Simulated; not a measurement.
Question: These are the eigenvalues of the occupied orbitals of an atom or ion with whole-number occupations (hartree). Calculated with a radial shooting solver on a logarithmic mesh with Libxc functionals: non-relativistic Kohn-Sham, PBEsol, spin-polarised, spherical densities, point nucleus.

1s up: -3284.467
1s down: -3284.467
2s up: -561.9126
2s down: -561.9126
2p up: -542.4927
2p down: -542.4927
3s up: -138.0273
3s down: -138.0273
3p up: -128.6469
3p down: -128.6469
3d up: -111.1139
3d down: -111.1139
4s up: -32.92398
4s down: -32.92394
4p up: -28.69830
4p down: -28.69826
4d up: -20.85042
4d down: -20.85037
4f up: -10.07841
4f down: -10.07836
5s up: -6.54868
5s down: -6.54857
5p up: -5.01023
5p down: -5.01012
5d up: -2.39551
5d down: -2.39534
6s up: -0.87495
6s down: -0.87420
6p up: -0.49984
6p down: -0.49886
7p up: -0.05065

Which element is it, and in what charge state? The configuration may be excited. Open shells, if any, are filled with parallel spins first.

Answer: Z = 87, francium, charge 0: Fr in [Rn] 7p1. The list shows which subshells hold electrons but not how many an open one holds; the 1s level, -3284.5 hartree, gives Z - s = 81.0 by -(Z - s)^2/2, which with screening narrows Z to a few neighbours, and the depths of the outer levels then fix element, charge and occupations together.

Time and hardware: the run behind this took 0.28 s of wall time on one thread (processor not recorded).
